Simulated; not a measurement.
The dysprosium ion Dy3+, 63 electrons, occupied as [Xe] 4f9.

All-electron calculation, scalar-relativistic Kohn-Sham, r2SCAN, spin-polarised, spherical densities, finite nucleus; open shells are filled with parallel spins first (spin-orbit coupling, left out, can overturn this in heavy ions); meta-GGA in the generalised Kohn-Sham scheme; Fermi nuclear charge, rms radius 5.2218 fm. Program: a radial shooting solver on a logarithmic mesh with Libxc functionals.

Energy parts (eV):
part                      energy
total                 -330783.79
kinetic                356835.60
electron-nucleus      -807461.02
Hartree                126990.97
exchange-correlation    -7149.34

Orbitals (lengths in bohr, moments of r in powers of bohr):
orbital  occ.  eigenvalue (eV)      <r>
1s up       1        -53761.41  0.02112
1s down     1        -53761.41  0.02112
2s down     1        -9001.869  0.08975
2s up       1        -9001.867  0.08975
2p up       3        -7987.656  0.07946
2p down     3        -7987.644  0.07946
3s up       1        -2038.934   0.2343
3s down     1        -2036.270   0.2341
3p up       3        -1725.981   0.2333
3p down     3        -1723.316   0.2331
3d up       5        -1323.068   0.2123
3d down     5        -1321.011   0.2120
4s up       1        -436.1987   0.5297
4s down     1        -430.2599   0.5298
4p up       3        -332.5510   0.5608
4p down     3        -326.6258   0.5610
4d up       5        -190.7778   0.6077
4d down     5        -184.8513   0.6088
5s up       1         -80.8409    1.269
5s down     1         -78.1858    1.292
5p up       3         -55.2611    1.463
5p down     3         -53.4342    1.491
4f up       7         -36.6172   0.7921
4f down     2         -31.2640   0.8255

The highest occupied level is 4f down at -31.264 eV. For comparison, the ionisation energy in NIST's Atomic Spectra Database is 41.2 eV (semi-empirical). In exact Kohn-Sham theory the highest level is minus the ionisation energy, but local and semilocal functionals leave it too shallow, through self-interaction and a potential that decays too fast; potentials with the right tail come closer. Summed over all electrons, <r^2> = 34.05 bohr^2, which gives a Langevin (diamagnetic) susceptibility term of -27 x 10^-6 cm^3/mol.

Time and hardware: the run behind this took 0.3 s (wall time) on one thread (processor not recorded).
